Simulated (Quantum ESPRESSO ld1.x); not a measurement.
Values are calculated unless marked as measured or tabulated.
Q: Species: the mendelevium ion Md3+. Configuration: [Rn] 5f12. Level of theory: Dirac Kohn-Sham, revPBE, spin-unpolarised, spherical densities, point nucleus; open shells are shared between the two j in proportion to 2j + 1 (ld1.x of Quantum ESPRESSO 7.5). Some entries of the table are withheld. Estimate them.

orbital     occ.  eigenvalue (hartree)  <r> (bohr)
1s1/2          2              -5375.55     0.01177
2s1/2          2              -1042.26     0.04852
2p1/2          2                   (1)     0.03875
2p3/2          4                   (2)     0.05031
3s1/2          2              -271.381      0.1271
3p1/2          2              -255.587      0.1188
3p3/2          4              -202.063      0.1395
3d3/2          4                   (3)      0.1196
3d5/2          6                   (4)      0.1255
4s1/2          2                   (5)      0.2741
4p1/2          2              -66.2283      0.2712
4p3/2          4              -51.6325      0.3103
4d3/2          4              -40.4753      0.3037
4d5/2          6              -37.9057      0.3148
4f5/2          6              -23.2039      0.2971
4f7/2          8              -22.4858      0.3024
5s1/2          2              -17.7867      0.5559
5p1/2          2              -14.7818      0.5724
5p3/2          4              -10.9702      0.6543
5d3/2          4              -6.65275         (6)
5d5/2          6              -6.09131         (7)
6s1/2          2              -3.35683       1.216
6p1/2          2              -2.44909       1.345
6p3/2          4              -1.83557       1.598
5f5/2    5.14286              -1.34607       1.020
5f7/2    6.85714              -1.26268       1.051

A: 
(1) 2p1/2 eigenvalue (hartree): -1007.16
(2) 2p3/2 eigenvalue (hartree): -780.422
(3) 3d3/2 eigenvalue (hartree): -178.336
(4) 3d5/2 eigenvalue (hartree): -168.159
(5) 4s1/2 eigenvalue (hartree): -73.5036
(6) 5d3/2 <r> (bohr): 0.7131
(7) 5d5/2 <r> (bohr): 0.7408

Time and hardware: the calculation behind this needed 1.9 s (wall time) on one thread (processor not recorded).
